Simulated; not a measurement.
Rn LIX, 28 electrons, occupied as [Ar] 3d10. Method: scalar-relativistic Kohn-Sham, LDA (Slater exchange, VWN5 correlation), spin-polarised, spherical densities, finite nucleus; Fermi nuclear charge, rms radius 5.6915 fm; computed with a radial shooting solver on a logarithmic mesh with Libxc functionals.

Radial electron density D(r) = 4 pi r^2 rho(r):

```
   r/bohr * D(r) (the largest magnitude, 159, reaches the edge; | marks zero)
0.0005831 | *
0.0006522 |  *
0.0007237 |  *
0.0008095 |   *
0.0008982 |    *
 0.001005 |    *
 0.001115 |     *
 0.001247 |      *
 0.001384 |       *
 0.001547 |         *
 0.001717 |          *
 0.001921 |            *
 0.002131 |             *
 0.002384 |               *
 0.002645 |                 *
 0.002958 |                    *
 0.003283 |                      *
 0.003672 |                        *
 0.004074 |                           *
 0.004557 |                              *
 0.005056 |                                *
 0.005656 |                                  *
 0.006326 |                                     *
 0.007019 |                                      *
 0.007851 |                                        *
 0.008711 |                                        *
 0.009744 |                                         *
  0.01081 |                                        *
  0.01209 |                                        *
  0.01342 |                                       *
  0.01501 |                                     *
  0.01665 |                                    *
  0.01863 |                                   *
  0.02067 |                                   *
  0.02312 |                                     *
  0.02565 |                                      *
  0.02869 |                                          *
  0.03184 |                                             *
  0.03561 |                                                 *
  0.03951 |                                                    *
   0.0442 |                                                      *
  0.04904 |                                                      *
  0.05485 |                                                    *
  0.06135 |                                                 *
  0.06808 |                                             *
  0.07614 |                                         *
  0.08449 |                                        *
   0.0945 |                                        *
   0.1049 |                                          *
   0.1173 |                                             *
   0.1301 |                                              *
   0.1456 |                                             *
   0.1615 |                                        *
   0.1807 |                                 *
   0.2005 |                        *
   0.2242 |                *
   0.2488 |         *
   0.2783 |    *
   0.3088 | *
   0.3454 |*
   0.3832 *
   0.4286 *
   0.4756 *
    0.532 *
```

D(r) has 3 maxima, at r = 0.00974, 0.0467, 0.131 bohr, and minima at 0.0195, 0.0879 bohr, inside which lie 1.88, 11.18 electrons.

Run time: the calculation behind this needed 0.14 s (wall time) on one thread (processor not recorded).
